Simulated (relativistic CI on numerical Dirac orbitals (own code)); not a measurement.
## Sensitivity of the levels of Hs XLIX to α and to the nuclear radius

Calculated at this level of theory: Dirac-Coulomb-Breit CI, KLI orbitals optimised for each configuration, derivatives by finite differences, unscaled Slater integrals, QED left out (own radial code, finite nucleus).

Configuration list (outside the closed core [Kr]): 4d10.4f14, 4d10.4f13.5s, 4d10.4f12.5s2, 4d10.4f13.5p, 4d10.4f12.5s.5p, 4d9.4f14.5s, 4d10.4f13.5d, 4d9.4f13.5s2. Levels of other configurations are missing.

With x = (α/α₀)² − 1 an excitation energy changes as ω = ω₀ + qx; K = 2q/ω₀ is the relative enhancement. Terms are leading LS components, so labels can repeat. The field-shift factor is F = δν/δ⟨r²⟩ for the transition from the lowest level.

Lowest level 4d10.4f14 1S_0.

```
             Level  ω₀ (cm⁻¹)    q (cm⁻¹)       K  F (GHz/fm²)
4d10.4f13.5s 3F°_4    2892250  -4.113e+06   -2.84        23500
4d10.4f13.5s 1F°_3    2902441  -4.106e+06   -2.83        23400
4d10.4f13.5s 3F°_2    3139346  -3.886e+06   -2.48        23500
4d10.4f13.5s 3F°_3    3146681  -3.882e+06   -2.47        23500
 4d10.4f13.5p 3D_3    3750087  -3.872e+06   -2.07         4880
 4d10.4f13.5p 3G_4    3757559   -3.87e+06   -2.06         4860
 4d10.4f13.5p 3G_3    3998340  -3.648e+06   -1.82         4940
 4d10.4f13.5p 3F_2    4012267  -3.637e+06   -1.81         4930
 4d10.4f13.5p 3G_5    5539669     -900100  -0.325          509
 4d10.4f13.5p 1D_2    5540261     -908100  -0.328          593
 4d10.4f13.5p 1F_3    5556128     -905200  -0.326          556
 4d10.4f13.5p 3F_4    5573953     -897500  -0.322          510
 4d10.4f13.5p 3D_1    5767988     -678000  -0.235          628
```

At this charge energies of transitions that change n are usually good to better than 1 %, and those within a shell (Δn = 0) to a few per cent.
